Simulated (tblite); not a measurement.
C5H5In, triplet, at the geometry of the source list (GFN-xTB shapes and energies of metal compounds can be far from the true ones) (the spin is typed, not shown lowest); GFN1-xTB (tblite 0.6.0).

tblite was given this input:
```
$ tblite run mol.xyz --method gfn1 --charge 0 --spin 2 --etemp 2000 --json tblite.json --no-restart

# file mol.xyz
11

In     1.50180000     0.15170000    -1.54640000
C      0.36990000    -1.04090000     0.48350000
C     -0.63820000    -0.90110000    -0.48390000
C     -0.91920000     0.46900000    -0.62320000
C     -0.08390000     1.17480000     0.25720000
C      0.71380000     0.24120000     0.94120000
H      0.72700000    -1.97450000     0.89300000
H     -1.19070000    -1.70740000    -0.94410000
H     -1.72360000     0.89110000    -1.20750000
H     -0.13520000     2.23310000     0.46670000
H      1.37820000     0.46310000     1.76370000
```

It wrote (shortened):

```
xTB calculator
 | screened Coulomb repulsion
 | Coulomb electrostatics
 |  * isotropic Klopman-Ohno-Mataga-Nishimoto electrostatics
 |  * onsite third-order electrostatics
 | DFT-D3(BJ) dispersion correction

halogen bonding energy    0.0000000000000E+00 Eh
repulsion energy          2.3593267161101E-01 Eh
dispersion energy        -4.1104875116287E-03 Eh
number of electrons       2.8000000000000E+01 e
integral cutoff           4.0000000000000E+01 bohr

------------------------------------------------------------
  cycle        total energy    energy error   density error
------------------------------------------------------------
      1     -14.57365754108  -1.4805480E+01   6.8187850E-01
      2     -14.59313398426  -1.9476443E-02   3.8903417E-01
      3     -14.59331995225  -1.8596798E-04   4.4378095E-02
      4     -14.59335443544  -3.4483194E-05   4.3935728E-03
      5     -14.59334250674   1.1928697E-05   3.5012713E-03
      6     -14.59337854345  -3.6036705E-05   2.9834604E-04
      7     -14.59337868558  -1.4212752E-07   1.2928094E-04
      8     -14.59337871907  -3.3494318E-08   3.4100782E-05
      9     -14.59337872037  -1.2948611E-09   2.0830488E-05
     10     -14.59337872111  -7.4487971E-10   1.0621256E-06
------------------------------------------------------------

electronic energy        -1.4825200905211E+01 Eh
total energy             -1.4593378721111E+01 Eh

Post processing:
 | Mayer-Wiberg bond orders

[Info] JSON dump of results written to 'tblite.json'
```
